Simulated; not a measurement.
Results of a calculation; reference values are marked as such.
Species: neutral praseodymium. Configuration: [Xe] 4f3 6s2. Code: a radial shooting solver on a logarithmic mesh with Libxc functionals. Model: scalar-relativistic Kohn-Sham, B86b exchange with PBE correlation, spin-polarised, spherical densities, point nucleus; open shells are filled with parallel spins first (spin-orbit coupling, left out, can overturn this in heavy ions).

Radial electron density D(r) = 4 pi r^2 rho(r):

r (bohr)  D(r) (e/bohr)   spin D(r)
0.002146          10.29   0.0000251
0.002518          13.14   0.0000318
0.002932          16.46   0.0000396
0.003413          20.45   0.0000488
0.004005          25.44   0.0000601
0.004662          30.97   0.0000721
0.005471          37.56   0.0000858
0.00637           44.45   0.0000991
0.007415          51.70    0.000112
0.008702          59.35    0.000122
0.01013           66.12    0.000127
0.01179           71.82    0.000125
0.01384           76.00    0.000113
0.01611           77.77   0.0000897
0.01891           77.17   0.0000518
0.02201           74.66  0.00000375
0.02562           71.33  -0.0000547
0.03007           68.69   -0.000129
0.03501           68.87   -0.000225
0.04108           73.29   -0.000391
0.04782           81.40   -0.000686
0.05568           91.34    -0.00123
0.06534           99.88    -0.00218
0.07606           102.4    -0.00344
0.08855           97.70    -0.00458
0.1039            87.41    -0.00410
0.121             78.20     0.00132
0.142             75.34      0.0191
0.1653            80.28      0.0582
0.1924            87.24       0.134
0.2258            87.28       0.274
0.2628            75.47       0.484
0.306             56.17       0.783
0.3591            38.78        1.19
0.418             32.74        1.64
0.4906            35.64        2.10
0.5711            38.84        2.43
0.6648            36.21        2.59
0.7802            27.69        2.54
0.9083            18.93        2.32
1.066             12.82        1.97
1.241             10.08        1.58
1.445             8.553        1.16
1.695             6.764       0.766
1.973             4.732       0.472
2.297             2.902       0.275
2.696             1.625       0.154
3.139             1.019      0.0904
3.683            0.7518      0.0499
4.288            0.6067      0.0235
4.992            0.4518     0.00643
5.858            0.2765    -0.00199
6.819            0.1412    -0.00364
7.939           0.05835    -0.00260
9.316           0.01794    -0.00118
10.85          0.004474   -0.000388
12.73         0.0007542  -0.0000824

D(r) has 4 maxima, at r = 0.0168, 0.0743, 0.210, 0.580 bohr, and minima at 0.0323, 0.137, 0.421 bohr, inside which lie 1.96, 11.13, 29.01 electrons.

Cost: the calculation behind this took 0.52 s (wall time) on one thread (processor not recorded).
